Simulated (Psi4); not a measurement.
Someone meant to run HF/3-21G in Psi4 1.11 on C₄H₇, charge -1, singlet, at a GFN2-xTB geometry (a gas-phase anion, which may not be bound at this level).

Input for Psi4:
```
memory 2 GB

molecule {
-1 1
  C    -0.19024082    0.13060277    1.42330928
  C    -0.00498966    0.11664803    0.05908609
  H    -0.28744948    1.05632604    1.97577308
  H    -0.20755370   -0.77968074    2.01169741
  C     0.08676696    1.20492954   -0.78061181
  H     0.17732246    1.09117949   -1.85501323
  H    -0.03223483    2.21755638   -0.41733078
  C     0.10356375   -1.24871026   -0.60034753
  H     0.36600386   -2.02101005    0.12619141
  H    -0.84814294   -1.53662037   -1.06173446
  H     0.86145311   -1.24857125   -1.38819972
}

set basis 3-21g
set scf_type conv

energy('scf')
print_variables()
```

What the program printed (banner, timings and long lists left out):

```
Traceback (most recent call last):
  File "psi4", line 375, in <module>
  File "<string>", line 31, in <module>

RuntimeError:
Fatal Error: CONV is not a valid choice
The most recent 5 function calls were:

psi::PsiException::PsiException(std::__cxx11::basic_string<char, std::char_traits<char>, std::allocator<char> >, char const*, int)
psi::Data::assign(std::__cxx11::basic_string<char, std::char_traits<char>, std::allocator<char> >)
psi::Options::set_global_str(std::__cxx11::basic_string<char, std::char_traits<char>, std::allocator<char> > const&, std::__cxx11::basic_string<char, std::char_traits<char>, std::allocator<char> > const&)

Printing out the relevant lines from the Psithon --> Python processed input file:
      H    -0.84814294   -1.53662037   -1.06173446
      H     0.86145311   -1.24857125   -1.38819972
    """)
    core.IO.set_default_namespace("")
    core.set_global_option("BASIS", "3-21g")
--> core.set_global_option("SCF_TYPE", "conv")
    energy('scf')
    print_variables()

!----------------------------------------------------------------------------------!
!                                                                                  !
! Fatal Error: CONV is not a valid choice                                          !
! The most recent 5 function calls were:                                           !
! psi::PsiException::PsiException(std::__cxx11::basic_string<char,                 !
!     std::char_traits<char>, std::allocator<char> >, char const*, int)            !
! psi::Data::assign(std::__cxx11::basic_string<char, std::char_traits<char>,       !
!     std::allocator<char> >)                                                      !
! psi::Options::set_global_str(std::__cxx11::basic_string<char,                    !
!     std::char_traits<char>, std::allocator<char> > const&,                       !
!     std::__cxx11::basic_string<char, std::char_traits<char>,                     !
!     std::allocator<char> > const&)                                               !
!                                                                                  !
!----------------------------------------------------------------------------------!
```

**Question.** Why isn't this the intended calculation, and what should change?

**Answer.** scf_type has a value that isn't offered. The program stops before any SCF cycle: `Fatal Error: CONV is not a valid choice`. Mend: df, pk, direct or cd, or the default.
```diff
 set basis 3-21g
-set scf_type conv
```
The mended run converges to -154.56590 Eh.
